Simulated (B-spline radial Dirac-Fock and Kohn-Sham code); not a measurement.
# X-ray scattering factor of At¹⁵⁺

System: astatine as At¹⁵⁺, [Xe] 4f14 5d2.

Calculated with a radial finite-basis atomic code, using configuration-average Dirac-Fock orbitals. f₀ is the Fourier transform of the spherical electron density, S the Waller-Hartree incoherent function, and s = sin θ/λ.

```
s (Å⁻¹)      f₀       S
      0  70.000   0.000
   0.05  69.733   0.235
    0.1  68.947   0.918
   0.15  67.679   1.981
    0.2  65.989   3.335
   0.25  63.951   4.881
    0.3  61.651   6.532
   0.35  59.171   8.221
    0.4  56.593   9.908
   0.45  53.988  11.569
    0.5  51.412  13.197
    0.6  46.516  16.338
    0.7  42.104  19.293
    0.8  38.217  22.009
    0.9  34.809  24.460
      1  31.805  26.667
    1.1  29.141  28.684
    1.2  26.770  30.561
    1.4  22.810  34.026
    1.6  19.789  37.195
    1.8  17.561  40.118
      2  15.931  42.806
    2.5  13.213  48.385
      3  11.057  52.374
    3.5   9.087  55.243
      4   7.478  57.439
      5   5.541  60.657
      6   4.640  62.885
```

f₀ starts at the number of electrons, 70, and has fallen to half at s ≈ 0.89 Å⁻¹. The sum of ⟨r²⟩ over the electrons is 14.53 bohr².
